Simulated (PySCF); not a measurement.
Charge-transfer reorganisation: `InChI=1S/C7H6/c1-3-5-7-6-4-2/h1,4,6H,2H3/b6-4+`

Geometry (Å), atoms numbered from 1 in this order:
```xyz
13

C     4.4661   -0.3339   -0.9498
C     3.2517   -0.1707   -0.8118
C     1.9097    0.0097   -0.6585
C     0.6885    0.1657   -0.5135
C    -0.7009    0.3787   -0.3668
C    -1.5519   -0.4846    0.2520
C    -3.0206   -0.2601    0.4095
H     5.5285   -0.4767   -1.0701
H    -1.1036    1.3174   -0.7906
H    -1.1349   -1.4169    0.6693
H    -3.3105   -0.2572    1.4831
H    -3.6029   -1.0830   -0.0598
H    -3.3466    0.6978   -0.0411
```

Computed, not measured: UKS PBE/cc-pVDZ four-point reorganisation energy, gas phase in PySCF. Geometry: PBE/cc-pVDZ.

Question: What is the inner reorganisation energy for hole transfer, with the ionisation energy?

Answer: λ = 0.106 (surface of the oxidised species) + 0.111 (surface of the starting species) = 0.217 eV. The ionisation energy is 8.06 eV vertical and 7.95 eV adiabatic without zero-point energy; at the relaxed geometry of the oxidised species the two energies differ by 7.84 eV. Largest bond changes: C5–C6 1.361 → 1.399 Å, C4–C5 1.413 → 1.381 Å, C6–C7 1.494 → 1.465 Å, C2–C3 1.363 → 1.339 Å, C3–C4 1.240 → 1.257 Å. ⟨S²⟩ of the relaxed oxidised species 0.757.

Question: What is the inner reorganisation energy for electron transfer, with the electron affinity?

Answer: λ = 0.350 (surface of the reduced species) + 0.513 (surface of the starting species) = 0.863 eV. The electron affinity is -0.32 eV vertical and 0.03 eV adiabatic without zero-point energy; at the relaxed geometry of the reduced species the two energies differ by 0.54 eV. Largest bond changes: C1–C2 1.233 → 1.284 Å, C5–C6 1.361 → 1.401 Å, C3–C4 1.240 → 1.270 Å, C4–C5 1.413 → 1.386 Å, C1–H8 1.079 → 1.105 Å. ⟨S²⟩ of the relaxed reduced species 0.756.

The highest occupied orbital of the reduced species is unbound in this basis, so its energies are rough.

Time and hardware: the PySCF run behind this (13 atoms in its input) took 7.9 s on one thread of Arm Neoverse V1, with a peak memory of 0.51 GiB. The host was shared with other jobs.
